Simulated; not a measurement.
Species: the nitrogen ion N5+. Configuration: 1s1.5 2p0.5 (fractional occupations, a model configuration).

All-electron calculation, non-relativistic Kohn-Sham, BP86, spin-polarised, spherical densities, point nucleus; open shells are filled with parallel spins first. Program: a radial shooting solver on a logarithmic mesh with Libxc functionals.

Energy parts (eV):
| part | energy |
|---|---|
| total | -1007.261 |
| kinetic | 1006.932 |
| electron-nucleus | -2087.310 |
| Hartree | 162.749 |
| exchange-correlation | -89.633 |

Orbitals (lengths in bohr, moments of r in powers of bohr; <r^-3> diverges for s and p1/2):
orbital  occ.  eigenvalue (eV)  <r^-3>   <1/r>    <r^2>
1s up       1        -547.7874       -   6.826  0.06602
1s down   0.5        -534.8598       -   6.784  0.06699
2s up       0        -114.0363       -   1.524    1.093
2p up     0.5        -106.2807   9.100   1.481   0.8741
3d up       0         -42.7781  0.4427  0.6227    4.075

The highest occupied level is 2p up at -106.28 eV. The configuration is held as typed, so some empty levels lie below it. The density falls to 0.001 e/bohr^3 at r = 1.80 bohr. The spin density at the nucleus is 52.88 e/bohr^3 (1s 52.88), a Fermi contact field of 2.77e+03 T.

Run time: the calculation behind this took 0.09 s on one thread (processor not recorded).
